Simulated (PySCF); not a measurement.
# Structure and largest two-photon cross section among the few lowest singlets (linear parallel light, single beam, Lorentzian half width 0.1 eV, states within 0.08 eV summed)

Computed, not measured: TDDFT CAM-B3LYP/aug-cc-pVDZ excited states, vertical, gas phase in PySCF 2.14.0. Geometry: PBE0-D3(BJ)/def2-SVP.

Each molecule in one low-energy conformer. The parent is FC(F)(F)c1ccco1.

(1) How does the largest two-photon cross section among the few lowest singlets (linear parallel light, single beam, Lorentzian half width 0.1 eV, states within 0.08 eV summed) change along this series?
- FC(F)(F)c1ccco1 (base)
- C#Cc1ccc(C(F)(F)F)o1 (H replaced by ethynyl)
- Fc1ccc(C(F)(F)F)o1 (H replaced by F)

## Answers

(1) 
```tsv
molecule	S1 (eV)	f(S1)	largest σ (GM)	at photon λ (nm)
FC(F)(F)c1ccco1	6.12	0.216	2.1	359
C#Cc1ccc(C(F)(F)F)o1	5.08	0.397	11.0	389
Fc1ccc(C(F)(F)F)o1	6.07	0.199	1.2	349
```
The largest two-photon cross section among the few lowest singlets (linear parallel light, single beam, Lorentzian half width 0.1 eV, states within 0.08 eV summed) is lowest for Fc1ccc(C(F)(F)F)o1 and highest for C#Cc1ccc(C(F)(F)F)o1.

Run times: 3 timed runs behind this (inputs of 12 to 14 atoms) took 53 to 91 s of wall time each, on one thread of Arm Neoverse V2. The hosts were shared with other jobs.
